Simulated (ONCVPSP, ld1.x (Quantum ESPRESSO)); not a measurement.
Hardness and transferability of assorted potentials

Generated with ld1.x 7.5 (TM, RRKJ, ultrasoft, PAW), atompaw 4.2 or ONCVPSP 4.0.1. The cutoff is in Ry: for ld1.x and atompaw files where the sum of valence levels is converged to 10 mRy in a Bessel basis, for ONCV files where the hardest occupied wave has 1 mHa per electron of residual kinetic energy. The error is the largest all-electron minus pseudo excitation energy over each file’s own four to seven test configurations (ionisations up to +4, promotions, holes and added fractions of an electron), all of which were solved. The labels leave out finer settings (local radius, basis sizes, second energies), which also bear on the numbers. Spin-polarised tests are not counted. The rows are a selection from randomly drawn settings: files with unsolved tests, undetermined cutoffs or missed reference levels are left out.

A true bound ghost makes a file unfit for plane-wave use even where its test errors are small: the radial tests pick states by their node count and pass the ghost by.

| element | potential | cutoff (Ry) | largest error (meV) | bound ghosts |
| --- | --- | --- | --- | --- |
| N | ONCV, PBE, scalar-relativistic, rc 0.95/1.20/1.20 (spd), local smoothed, core correction yes, reference 2s2 2p3, qcut 6.1/7.6/8.3, projectors 1/3/3 | 170 | +457 | none |
| Mg | ONCV, LDA (Perdew-Wang 92), scalar-relativistic, rc 1.30/1.15/1.20 (spd), local smoothed, core correction yes, reference 2s2 2p6 3s0.5, qcut 7.5/15.1/8.3, projectors 2/2/3 | 143 | -225 | none |
| Mn | ONCV, PBE, scalar-relativistic, rc 1.15/0.95/1.20 (spd), local smoothed, core correction yes, reference 3s2 3p6 3d5.5 4s1.5, qcut 13/9.9/15.6, projectors 3/2/2 | 157 | +12 | none |
| Se | TM, PBE, scalar-relativistic, rc 1.60/1.70 (sp), local smoothed, core correction yes, reference 4s2 4p4 | 35 | -169 | none |
| Ru | TM, PBE, fully relativistic, rc 2.05/1.35/1.00 (spd), local s, core correction yes, reference 4p6 4d7.5 5s0.5 5p0 | 160 | -1013 | none |
| Fm | ONCV, LDA (Perdew-Zunger), scalar-relativistic, rc 2.10/1.55/2.20/1.30 (spdf), local f, core correction yes, reference 5f12 6s2 6p6 7s2, qcut 6.3/6.2/4.3/10.6, projectors 2/2/2/0 | 113 | -13 | s |

Task: Fill in the row for Re: ONCV, PBE, scalar-relativistic, rc 1.55/1.80/2.50/0.75 (spdf), local smoothed, core correction yes, reference 4f14 5s2 5p6 5d5.5 6s1.5, qcut 9.6/8.2/6.6/21, projectors 3/2/1/3.

Result: cutoff 399 Ry, largest error -7.7 meV, bound ghosts: s.

Cost: 7 timed runs behind this needed 2.6 to 5.2 s of wall time each (median 3.9 s), on one thread (processor not recorded).
